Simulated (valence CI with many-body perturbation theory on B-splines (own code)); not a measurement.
# Level structure of Np11+

Calculated by relativistic CI+MBPT: four valence electrons over a frozen Dirac-Fock core [Xe] 4f14 5d10, radial functions for each j: 7 s, 7 p, 7 d, 7 f, 4 g, 2 h, with the one-electron correlation potential Σ1 (screened to all orders), the two-electron term Σ2, the three-electron term Σ3, Breit, model QED; selected single and double excitations, second order for the rest, scaled by the run's own slope (own B-spline code, finite nucleus).

No measured spectrum was set against this ion. As an estimate, levels hold to about 250 cm⁻¹ or 0.2 % of their energy and the worst to 1 %, as in measured heavy ions of charge 2 to 7; those with d or f electrons hold less well. Among the levels kept, up to 430 cm⁻¹ of a level comes from second order outside the variational space, and about a tenth of that is noise between levels of different J, which matters for small intervals.

Levels 46 to 90 of 236, with energies above the lowest level, (6s^2 6p1/2^2) J=0. "Leading %" is the weight of the configuration and term that name the level; weights of strongly mixed levels are sums over their largest components and can fall short, so below about 35 % the name and the second component can differ from the true leading terms, or belong to a minority configuration. In the jj column 3d3/2^4 stands for four electrons in 3d with j = 3/2.

| No. | Configuration | Term | J | E (cm⁻¹) | Leading % | Second component | Leading jj |
| --- | --- | --- | --- | --- | --- | --- | --- |
| 46 | 5f.6s.6p2 | 5G° | 5 | 409720 | 62 | 18 % 5f.6s.6p2 5F° | 5f7/2 6s 6p1/2 6p3/2 (76 %) |
| 47 | 5f.6s.6p2 | 5D° | 3 | 412940 | 38 | 19 % 5f.6s.6p2 3G° | 5f7/2 6s 6p1/2 6p3/2 (76 %) |
| 48 | 5f2.6s.6p | 5I° | 4 | 413450 | 34 | 13 % 5f.6s.6p2 5D° | 5f5/2^2 6s 6p1/2 (41 %) |
| 49 | 5f.6s.6p2 | 5F° | 2 | 413850 | 18 | 14 % 5f.6s.6p2 3D° | 5f5/2 6s 6p1/2 6p3/2 (38 %) |
| 50 | 5f.6s.6p2 | 5F° | 5 | 414850 | 30 | 21 % 5f.6s.6p2 3G° | 5f7/2 6s 6p1/2 6p3/2 (40 %) |
| 51 | 5f.6s.6p2 | 5F° | 3 | 417840 | 20 | 17 % 6s2.6p.6d 3F° | 5f5/2 6s 6p1/2 6p3/2 (42 %) |
| 52 | 5f2.6s.6p | 5G° | 2 | 417880 | 16 | 16 % 5f.6s.6p2 5D° | 5f7/2 6s 6p1/2 6p3/2 (36 %) |
| 53 | 6s.6p3 | 3P° | 0 | 417950 | 31 | 30 % 5f.6s.6p2 3P° | 5f5/2 6s 6p1/2 6p3/2 (58 %) |
| 54 | 5f.6s.6p2 | 5D° | 1 | 418030 | 28 | 23 % 5f.6s.6p2 3D° | 5f5/2 6s 6p1/2 6p3/2 (72 %) |
| 55 | 5f.6s.6p2 | 3G° | 4 | 421420 | 25 | 11 % 5f.6s.6p2 5F° | 5f5/2 6s 6p1/2 6p3/2 (46 %) |
| 56 | 5f2.6s.6p | 5I° | 5 | 421910 | 50 | 16 % 5f2.6s.6p 5H° | 5f5/2 5f7/2 6s 6p1/2 (51 %) |
| 57 | 5f2.6s.6p | 5G° | 2 | 422310 | 42 | 16 % 5f.6s.6p2 5D° | 5f5/2^2 6s 6p1/2 (40 %) |
| 58 | 5f.6s.6p2 | 3G° | 3 | 424340 | 12 | 11 % 5f2.6s.6p 5H° | 5f5/2 6s 6p1/2 6p3/2 (31 %) |
| 59 | 5f.6s.6p2 | 3H° | 6 | 425380 | 46 | 45 % 5f.6s.6p2 5G° | 5f7/2 6s 6p1/2 6p3/2 (87 %) |
| 60 | 5f2.6s.6p | 5G° | 5 | 426240 | 14 | 12 % 5f.6s.6p2 3G° | 5f5/2 5f7/2 6s 6p1/2 (42 %) |
| 61 | 6s.6p3 | 3D° | 3 | 426370 | 41 | 21 % 5f.6s.6p2 3F° | 6s 6p1/2 6p3/2^2 (41 %) |
| 62 | 5f.6s.6p2 | 3F° | 2 | 426680 | 16 | 14 % 5f.6s.6p2 1D° | 5f5/2 6s 6p1/2 6p3/2 (37 %) |
| 63 | 5f.6s.6p2 | 3F° | 4 | 426800 | 20 | 11 % 5f.6s.6p2 5F° | 5f7/2 6s 6p1/2 6p3/2 (51 %) |
| 64 | 5f2.6s.6p | 5G° | 3 | 427630 | 42 | 14 % 5f2.6s.6p 5F° | 5f5/2 5f7/2 6s 6p1/2 (67 %) |
| 65 | 5f2.6s.6p | 5I° | 6 | 430720 | 38 | 34 % 5f2.6s.6p 5H° | 5f5/2 5f7/2 6s 6p1/2 (64 %) |
| 66 | 5f.6s.6p2 | 3F° | 4 | 431170 | 31 | 10 % 5f2.6s.6p 5H° | 5f5/2 5f7/2 6s 6p1/2 (36 %) |
| 67 | 5f2.6s.6p | 5F° | 2 | 432000 | 21 | 14 % 5f2.6s.6p 3D° | 5f5/2 5f7/2 6s 6p1/2 (36 %) |
| 68 | 6s.6p3 | 3P° | 0 | 432040 | 55 | 22 % 5f.6s.6p2 5D° | 6s 6p1/2 6p3/2^2 (55 %) |
| 69 | 5f.6s.6p2 | 3P° | 1 | 432310 | 21 | 14 % 6s.6p3 3S° | 5f7/2 6s 6p1/2 6p3/2 (28 %) |
| 70 | 5f2.6s.6p | 5H° | 3 | 432440 | 18 | 9 % 5f2.6s.6p 3G° | 5f5/2^2 6s 6p1/2 (53 %) |
| 71 | 5f2.6s.6p | 5G° | 4 | 433650 | 20 | 16 % 5f2.6s.6p 5F° | 5f5/2 5f7/2 6s 6p1/2 (39 %) |
| 72 | 5f.6s.6p2 | 1D° | 2 | 435270 | 19 | 19 % 6s.6p3 1D° | 5f7/2 6s 6p1/2 6p3/2 (36 %) |
| 73 | 5f2.6s.6p | 5F° | 1 | 435470 | 23 | 15 % 5f2.6s.6p 3D° | 5f5/2^2 6s 6p1/2 (40 %) |
| 74 | 5f.6s.6p2 | 1G° | 4 | 436510 | 15 | 15 % 5f.6s.6p2 3H° | 5f5/2 6s 6p1/2 6p3/2 (42 %) |
| 75 | 5f2.6s.6p | 5D° | 3 | 436810 | 12 | 11 % 5f2.6s.6p 5H° | 5f5/2 5f7/2 6s 6p1/2 (34 %) |
| 76 | 5f.6s.6p2 | 3G° | 5 | 438650 | 21 | 12 % 5f.6s.6p2 1H° | 5f7/2 6s 6p1/2 6p3/2 (30 %) |
| 77 | 5f2.6s.6p | 5G° | 6 | 440020 | 44 | 31 % 5f2.6s.6p 3H° | 5f7/2^2 6s 6p1/2 (52 %) |
| 78 | 5f.6s.6p2 | 1F° | 3 | 440080 | 25 | 11 % 5f2.6s.6p 3G° | 5f7/2 6s 6p1/2 6p3/2 (30 %) |
| 79 | 6s.6p3 | 3P° | 1 | 441920 | 23 | 16 % 6s.6p3 1P° | 6s 6p1/2 6p3/2^2 (41 %) |
| 80 | 5f2.6s.6p | 3P° | 2 | 442020 | 15 | 12 % 5f2.6s.6p 5P° | 5f5/2 5f7/2 6s 6p1/2 (42 %) |
| 81 | 5f2.6s.6p | 5D° | 0 | 442290 | 79 | 12 % 5f2.6s.6p 3P° | 5f5/2^2 6s 6p1/2 (62 %) |
| 82 | 5f2.6s.6p | 3H° | 4 | 442440 | 20 | 12 % 5f2.6s.6p 5G° | 5f5/2 5f7/2 6s 6p1/2 (34 %) |
| 83 | 5f.6s.6p2 | 3D° | 2 | 442840 | 11 | 10 % 5f2.6s.6p 5F° | 5f5/2 6s 6p1/2 6p3/2 (26 %) |
| 84 | 5f2.6s.6p | 5G° | 5 | 443060 | 27 | 9 % 5f2.6s.6p 3H° | 5f5/2 5f7/2 6s 6p1/2 (65 %) |
| 85 | 5f2.6s.6p | 5H° | 7 | 443900 | 34 | 33 % 5f2.6s.6p 3I° | 5f7/2^2 6s 6p1/2 (55 %) |
| 86 | 5f2.6s.6p | 5D° | 1 | 444260 | 51 | 19 % 5f2.6s.6p 5P° | 5f5/2 5f7/2 6s 6p1/2 (74 %) |
| 87 | 5f2.6s.6p | 5D° | 4 | 444920 | 42 | 16 % 5f2.6s.6p 3F° | 5f7/2^2 6s 6p1/2 (54 %) |
| 88 | 5f2.6s.6p | 3I° | 5 | 446060 | 50 | 12 % 5f2.6s.6p 1H° | 5f5/2 5f7/2 6s 6p1/2 (75 %) |
| 89 | 5f.6s.6p2 | 1F° | 3 | 446550 | 26 | 11 % 5f.6s.6p2 3G° | 5f5/2 6s 6p1/2 6p3/2 (50 %) |
| 90 | 5f.6s.6p2 | 3F° | 2 | 447930 | 22 | 19 % 5f2.6s.6p 5D° | 5f5/2 6s 6p1/2 6p3/2 (39 %) |

Where two levels of one J and parity lie close, their mixing, g and order are uncertain.

Time and hardware: the calculation behind this took 12 min of wall time on one thread of Intel Xeon at 2.3 GHz. The host was shared with other jobs.
